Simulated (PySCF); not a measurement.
The aim was a calculation of CHI2, charge +1, singlet, at a GFN2-xTB geometry (a state made from the parent by changing its charge) (core potentials on I) with WB97X/def2-SVP in PySCF.

PySCF was given this input:
```python
from pyscf import gto, scf, dft

mol = gto.Mole()
mol.atom = '''
    I    -1.79786661   -0.09182660   -0.10344124
    C    -0.02081565    0.82745468    0.16619992
    I     1.80112302   -0.03762095    0.07744081
    H    -0.04769604    1.89599237    0.38082301
'''
mol.basis = 'def2-svp'
mol.ecp = {'I': 'def2-svp'}
mol.charge = 1
mol.verbose = 4
mol.build()

mf = dft.RKS(mol)
mf.xc = 'wb97x'
mf.omega = 0
mf.kernel()
```

It wrote (shortened):

```
PySCF version 2.14.0

[INPUT] verbose = 4
[INPUT] num. atoms = 4
[INPUT] num. electrons = 56
[INPUT] charge = 1
[INPUT] spin (= nelec alpha-beta = 2S) = 0
[INPUT] symmetry False subgroup None
[INPUT] Mole.unit = angstrom
[INPUT] Symbol           X                Y                Z      unit          X                Y                Z       unit  Magmom
[INPUT]  1 I     -1.797866610000  -0.091826600000  -0.103441240000 AA   -3.397475501400  -0.173527124950  -0.195475613585 Bohr   0.0
[INPUT]  2 C     -0.020815650000   0.827454680000   0.166199920000 AA   -0.039335877605   1.563662725690   0.314072330725 Bohr   0.0
[INPUT]  3 I      1.801123020000  -0.037620950000   0.077440810000 AA    3.403629224450  -0.071093292046   0.146341921764 Bohr   0.0
[INPUT]  4 H     -0.047696040000   1.895992370000   0.380823010000 AA   -0.090132452826   3.582906313565   0.719651190833 Bohr   0.0

nuclear repulsion = 183.146206467883
number of shells = 29
number of NR pGTOs = 153
number of NR cGTOs = 71
basis = def2-svp
ecp = {'I': 'def2-svp'}

******** <class 'pyscf.dft.rks.RKS'> ********
method = RKS
initial guess = minao
damping factor = 0
level_shift factor = 0
DIIS = <class 'pyscf.scf.diis.CDIIS'>
diis_start_cycle = 1
diis_space = 8
diis_damp = 0
SCF conv_tol = 1e-09
SCF conv_tol_grad = None
SCF max_cycles = 50
direct_scf = True
direct_scf_tol = 1e-13
XC library pyscf.dft.libxc version 7.1.2
    S. Lehtola, C. Steigemann, M. J. T. Oliveira, and M. A. L. Marques,  SoftwareX 7, 1–5 (2018)
XC functionals = wb97x
    J.-D. Chai and M. Head-Gordon,  J. Chem. Phys. 128, 084106 (2008)
radial grids:
    Treutler-Ahlrichs [JCP 102, 346 (1995); DOI:10.1063/1.469408] (M4) radial grids

becke partition: Becke, JCP 88, 2547 (1988); DOI:10.1063/1.454033
pruning grids: <function nwchem_prune>
grids dens level: 3
symmetrized grids: False
atomic radii adjust function: <function treutler_atomic_radii_adjust>
small_rho_cutoff = 0
Set gradient conv threshold to 3.16228e-05
Initial guess from minao.
tot grids = 67848
init E= -597.897361744913
  HOMO = -1.68526213326562  LUMO = -1.36426808093034  gap/eV = 8.73469
cycle= 1 E= -665.336403697203  delta_E= -67.4  |g|= 2.85  |ddm|= 11.5
  HOMO = -0.590794220296269  LUMO = -0.534911170220177  gap/eV = 1.52066
cycle= 2 E= -665.824776573428  delta_E= -0.488  |g|= 1.91  |ddm|= 5.58
  HOMO = -0.665381284571157  LUMO = -0.293311663241777  gap/eV = 10.12453
cycle= 3 E= -666.731634255016  delta_E= -0.907  |g|= 0.68  |ddm|= 2.64
  HOMO = -0.742522321007867  LUMO = -0.427294401172661  gap/eV = 8.57779
cycle= 4 E= -666.894123680936  delta_E= -0.162  |g|= 0.103  |ddm|= 0.756
  HOMO = -0.748546111313333  LUMO = -0.375989510927374  gap/eV = 10.13778
cycle= 5 E= -666.904601641088  delta_E= -0.0105  |g|= 0.0552  |ddm|= 0.227
  HOMO = -0.756025371302528  LUMO = -0.365382693928151  gap/eV = 10.62993
cycle= 6 E= -666.909434937525  delta_E= -0.00483  |g|= 0.0318  |ddm|= 0.176
  HOMO = -0.759972974324949  LUMO = -0.354290521917909  gap/eV = 11.03918
cycle= 7 E= -666.911470383824  delta_E= -0.00204  |g|= 0.0117  |ddm|= 0.155
  HOMO = -0.762375043450466  LUMO = -0.349926301816293  gap/eV = 11.22330
cycle= 8 E= -666.911718905641  delta_E= -0.000249  |g|= 0.002  |ddm|= 0.0642
  HOMO = -0.762698420486422  LUMO = -0.349535140167866  gap/eV = 11.24275
cycle= 9 E= -666.911724640878  delta_E= -5.74e-06  |g|= 0.000445  |ddm|= 0.00852
  HOMO = -0.762731085364251  LUMO = -0.34955498579397  gap/eV = 11.24309
cycle= 10 E= -666.911724830471  delta_E= -1.9e-07  |g|= 7.52e-05  |ddm|= 0.00139
  HOMO = -0.762733692598616  LUMO = -0.349549152345167  gap/eV = 11.24332
cycle= 11 E= -666.911724833938  delta_E= -3.47e-09  |g|= 1.13e-05  |ddm|= 0.000178
  HOMO = -0.762731599742304  LUMO = -0.349547662996139  gap/eV = 11.24331
cycle= 12 E= -666.91172483406  delta_E= -1.21e-10  |g|= 4.15e-06  |ddm|= 3.52e-05
  HOMO = -0.76273150769545  LUMO = -0.349547764747653  gap/eV = 11.24330
Extra cycle  E= -666.91172483408  delta_E= -2e-11  |g|= 2.39e-06  |ddm|= 1.04e-05
converged SCF energy = -666.91172483408
```

Problem. Why isn't this the intended calculation, and what should change?

Solution. mf.omega = 0 was set on a range-separated functional. The run ends without an error, but with the wrong result: -666.91172 Eh against -633.79126 Eh for the correct input (-33.12 Eh). Mend: drop the line.
```diff
 mf.xc = 'wb97x'
-mf.omega = 0
 mf.kernel()
```
